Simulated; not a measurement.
Relaxation of GeH6Si2 (drawn as [SiH2]=[GeH][SiH3]). Method: PBE/def2-TZVP, restricted.

Input:
```yaml
crystal:
  periodic: [false, false, false]
  atoms:
    - { symbol: Ge, position_ang: [0.4, 0.5191, 0.6441] }
    - { symbol: Si, position_ang: [2.0491, -0.0178, -0.5504] }
    - { symbol: Si, position_ang: [-1.7145, 0.0477, -0.0736] }
    - { symbol: H, position_ang: [0.7109, 0.4972, 2.2087] }
    - { symbol: H, position_ang: [3.3971, 0.2968, -0.0671] }
    - { symbol: H, position_ang: [1.8594, -1.1998, -1.4395] }
    - { symbol: H, position_ang: [-1.7479, -0.7627, -1.2938] }
    - { symbol: H, position_ang: [-2.4356, 1.298, -0.364] }
    - { symbol: H, position_ang: [-2.5184, -0.6785, 0.9357] }
basis:
  gaussian: { orbitals: def2-TZVP }
hamiltonian:
  xc: pbe
magnetization:
  spin_polarized: false
relax:
  f_tol: 0.004
  max_steps: 150
  escape_saddle: false
```

Output:

```
[...]
these checks for a lower state are left out or cut short: starts, cluster_reference, orbital_swaps, neighbouring_geometries, increment
integrals: 0.08 GiB planned
1126 factors; their error is unknown
mean field: 0.54 GiB planned
mean field -72353.41134075 eV, -2658.9388238687 hartree, gradient 1.4e-5 eV, S^2 0.000000; 0 other end points of the search recorded, 0 dependent functions left out
the calculation of the forces begins
reference -72353.41138859 eV, -2658.9388256272 hartree; 33, 33 occupied and 125, 125 virtual orbitals, 1126 factors
relax step   6: F+E_penalty+E_count = -72353.41134075 eV  Δ(F+E_penalty+E_count) = -1.537e-2 eV  max|allowed force component| = 1.168e-1 eV/Å  Δτ_max = 0.0982 Å  (30 SCF iters, accepted)
these checks for a lower state are left out or cut short: starts, cluster_reference, orbital_swaps, neighbouring_geometries, increment
integrals: 0.09 GiB planned
1126 factors; their error is unknown
mean field: 0.54 GiB planned
mean field -72353.41937607 eV, -2658.9391191616 hartree, gradient 7.8e-5 eV, S^2 0.000000; 0 other end points of the search recorded, 0 dependent functions left out
the calculation of the forces begins
reference -72353.41942384 eV, -2658.9391209169 hartree; 33, 33 occupied and 125, 125 virtual orbitals, 1126 factors
relax step   7: F+E_penalty+E_count = -72353.41937607 eV  Δ(F+E_penalty+E_count) = -8.035e-3 eV  max|allowed force component| = 1.100e-1 eV/Å  Δτ_max = 0.0310 Å  (25 SCF iters, accepted)
these checks for a lower state are left out or cut short: starts, cluster_reference, orbital_swaps, neighbouring_geometries, increment
integrals: 0.09 GiB planned
1126 factors; their error is unknown
mean field: 0.54 GiB planned
mean field -72353.40698740 eV, -2658.9386638863 hartree, gradient 2.3e-5 eV, S^2 0.000000; 0 other end points of the search recorded, 0 dependent functions left out
the calculation of the forces begins
reference -72353.40703584 eV, -2658.9386656663 hartree; 33, 33 occupied and 125, 125 virtual orbitals, 1126 factors
relax step   8: F+E_penalty+E_count = -72353.40698740 eV  Δ(F+E_penalty+E_count) = +1.239e-2 eV  max|allowed force component| = 5.261e-1 eV/Å  Δτ_max = 0.1954 Å  (32 SCF iters, rejected (line search))
these checks for a lower state are left out or cut short: starts, cluster_reference, orbital_swaps, neighbouring_geometries, increment
integrals: 0.09 GiB planned
1126 factors; their error is unknown
mean field: 0.54 GiB planned
mean field evaluation 64: about -72353.3693 eV, gradient 6.8e0 eV
mean field -72353.44119435 eV, -2658.9399209684 hartree, gradient 1.2e-5 eV, S^2 0.000000; 0 other end points of the search recorded, 0 dependent functions left out
the calculation of the forces begins
reference -72353.44124231 eV, -2658.9399227310 hartree; 33, 33 occupied and 125, 125 virtual orbitals, 1126 factors
relax step   9: F+E_penalty+E_count = -72353.44119435 eV  Δ(F+E_penalty+E_count) = -2.182e-2 eV  max|allowed force component| = 6.639e-2 eV/Å  Δτ_max = 0.0977 Å  (30 SCF iters, accepted)
these checks for a lower state are left out or cut short: starts, cluster_reference, orbital_swaps, neighbouring_geometries, increment
integrals: 0.09 GiB planned
1126 factors; their error is unknown
mean field: 0.54 GiB planned
mean field -72353.44543298 eV, -2658.9400767351 hartree, gradient 8.6e-6 eV, S^2 0.000000; 0 other end points of the search recorded, 0 dependent functions left out
the calculation of the forces begins
reference -72353.44548111 eV, -2658.9400785041 hartree; 33, 33 occupied and 125, 125 virtual orbitals, 1126 factors
relax step  10: F+E_penalty+E_count = -72353.44543298 eV  Δ(F+E_penalty+E_count) = -4.239e-3 eV  max|allowed force component| = 4.933e-2 eV/Å  Δτ_max = 0.0700 Å  (29 SCF iters, accepted)
these checks for a lower state are left out or cut short: starts, cluster_reference, orbital_swaps, neighbouring_geometries, increment
integrals: 0.09 GiB planned
1126 factors; their error is unknown
mean field: 0.54 GiB planned
mean field -72353.44616389 eV, -2658.9401035956 hartree, gradient 2.1e-5 eV, S^2 0.000000; 0 other end points of the search recorded, 0 dependent functions left out
the calculation of the forces begins
reference -72353.44621194 eV, -2658.9401053614 hartree; 33, 33 occupied and 125, 125 virtual orbitals, 1126 factors
relax step  11: F+E_penalty+E_count = -72353.44616389 eV  Δ(F+E_penalty+E_count) = -7.309e-4 eV  max|allowed force component| = 3.690e-2 eV/Å  Δτ_max = 0.0200 Å  (29 SCF iters, accepted)
these checks for a lower state are left out or cut short: starts, cluster_reference, orbital_swaps, neighbouring_geometries, increment
integrals: 0.09 GiB planned
1126 factors; their error is unknown
mean field: 0.54 GiB planned
mean field -72353.44628765 eV, -2658.9401081439 hartree, gradient 2.1e-5 eV, S^2 0.000000; 0 other end points of the search recorded, 0 dependent functions left out
the calculation of the forces begins
reference -72353.44633568 eV, -2658.9401099089 hartree; 33, 33 occupied and 125, 125 virtual orbitals, 1126 factors
relax step  12: F+E_penalty+E_count = -72353.44628765 eV  Δ(F+E_penalty+E_count) = -1.238e-4 eV  max|allowed force component| = 2.833e-2 eV/Å  Δτ_max = 0.0113 Å  (29 SCF iters, accepted)
these checks for a lower state are left out or cut short: starts, cluster_reference, orbital_swaps, neighbouring_geometries, increment
integrals: 0.09 GiB planned
1126 factors; their error is unknown
mean field: 0.54 GiB planned
mean field evaluation 96: about -72353.4463 eV, gradient 9.1e-5 eV
mean field -72353.44634178 eV, -2658.9401101332 hartree, gradient 2.1e-5 eV, S^2 0.000000; 0 other end points of the search recorded, 0 dependent functions left out
the calculation of the forces begins
reference -72353.44638981 eV, -2658.9401118981 hartree; 33, 33 occupied and 125, 125 virtual orbitals, 1126 factors
relax step  13: F+E_penalty+E_count = -72353.44634178 eV  Δ(F+E_penalty+E_count) = -5.413e-5 eV  max|allowed force component| = 1.590e-2 eV/Å  Δτ_max = 0.0065 Å  (30 SCF iters, accepted)
these checks for a lower state are left out or cut short: starts, cluster_reference, orbital_swaps, neighbouring_geometries, increment
integrals: 0.09 GiB planned
1126 factors; their error is unknown
mean field: 0.54 GiB planned
mean field -72353.44638837 eV, -2658.9401118451 hartree, gradient 2.6e-5 eV, S^2 0.000000; 0 other end points of the search recorded, 0 dependent functions left out
the calculation of the forces begins
reference -72353.44643639 eV, -2658.9401136098 hartree; 33, 33 occupied and 125, 125 virtual orbitals, 1126 factors
relax step  14: F+E_penalty+E_count = -72353.44638837 eV  Δ(F+E_penalty+E_count) = -4.658e-5 eV  max|allowed force component| = 9.464e-3 eV/Å  Δτ_max = 0.0051 Å  (24 SCF iters, accepted)
these checks for a lower state are left out or cut short: starts, cluster_reference, orbital_swaps, neighbouring_geometries, increment
integrals: 0.09 GiB planned
1126 factors; their error is unknown
mean field: 0.54 GiB planned
mean field -72353.44639854 eV, -2658.9401122190 hartree, gradient 4.7e-5 eV, S^2 0.000000; 0 other end points of the search recorded, 0 dependent functions left out
the calculation of the forces begins
reference -72353.44644656 eV, -2658.9401139836 hartree; 33, 33 occupied and 125, 125 virtual orbitals, 1126 factors
relax step  15: F+E_penalty+E_count = -72353.44639854 eV  Δ(F+E_penalty+E_count) = -1.017e-5 eV  max|allowed force component| = 2.139e-3 eV/Å  Δτ_max = 0.0018 Å  (21 SCF iters, accepted)
integrals: 0.09 GiB planned
1126 factors; their error is unknown
mean field: 0.54 GiB planned
mean field -72353.44639854 eV, -2658.9401122190 hartree, gradient 4.7e-5 eV, S^2 0.000000; 1 other end points of the search recorded, 0 dependent functions left out
the calculation of the forces begins
reference -72353.44644656 eV, -2658.9401139836 hartree; 33, 33 occupied and 125, 125 virtual orbitals, 1126 factors
Total energy: -72353.44644656 eV, -2658.9401139836 hartree
Atom 0 at     0.403278     0.036188     0.877624 Å, force     0.001643    -0.000087     0.000988 eV/Å
Atom 1 at     2.111578    -0.012194    -0.553613 Å, force     0.000603    -0.001690    -0.001973 eV/Å
Atom 2 at    -1.803450    -0.018018    -0.018543 Å, force    -0.000329     0.001309     0.000013 eV/Å
Atom 3 at     0.581934     1.024373     2.061566 Å, force    -0.002139     0.000683     0.000170 eV/Å
Atom 4 at     3.514657     0.085317    -0.043281 Å, force     0.000099     0.000202     0.000439 eV/Å
Atom 5 at     2.023405    -0.968585    -1.699960 Å, force    -0.000023    -0.000233    -0.000066 eV/Å
Atom 6 at    -1.771927    -0.776138    -1.306131 Å, force     0.000614     0.000757    -0.000105 eV/Å
Atom 7 at    -2.351091     1.353825    -0.258474 Å, force    -0.000979    -0.000435     0.000601 eV/Å
Atom 8 at    -2.708284    -0.724768     0.940912 Å, force     0.000511    -0.000506    -0.000067 eV/Å
Dipole moment:    -0.021814     0.001759    -0.014161 e Å
```

Vibrations at the relaxed geometry, end of the output:

```
Atom 0 at     0.403278     0.036188     0.877624 Å, force     0.001530    -0.000058     0.000847 eV/Å
Atom 1 at     2.111578    -0.012194    -0.553613 Å, force     0.000577    -0.001679    -0.001892 eV/Å
Atom 2 at    -1.803451    -0.018018    -0.018543 Å, force    -0.000273     0.001273     0.000036 eV/Å
Atom 3 at     0.581934     1.024373     2.061565 Å, force    -0.002057     0.000685     0.000199 eV/Å
Atom 4 at     3.514657     0.085317    -0.043281 Å, force     0.000102     0.000190     0.000442 eV/Å
Atom 5 at     2.023405    -0.968585    -1.699960 Å, force    -0.000006    -0.000224    -0.000073 eV/Å
Atom 6 at    -1.771927    -0.776138    -1.306131 Å, force     0.000605     0.000745    -0.000104 eV/Å
Atom 7 at    -2.351091     1.353825    -0.258474 Å, force    -0.000983    -0.000433     0.000605 eV/Å
Atom 8 at    -2.708284    -0.724768     0.940912 Å, force     0.000505    -0.000498    -0.000061 eV/Å
Dipole moment:    -0.021815     0.001757    -0.014158 e Å
Vibrations: 73.07 85.92 196.60 316.86 373.81 408.25 442.30 467.75 497.64 528.06 656.29 834.82 894.20 901.77 909.56 2047.26 2148.46 2152.00 2164.33 2176.46 2179.39 cm⁻¹, zero-point energy 1.268037 eV
```

Outcome: the intended bonds are there; minimum. Another start of this set ends 25.99 kJ/mol lower at this level ([SiH2]1[SiH2][GeH2]1; C2v). Bonds are judged by distance (1.2 times the sum of covalent radii, 1.32 for bridging hydrogen, 1.5 where pieces are held stiffly; atoms across a flat four-ring of two O, N, S or halogen bridges, and doubly bridged s-block atoms, are not joined).
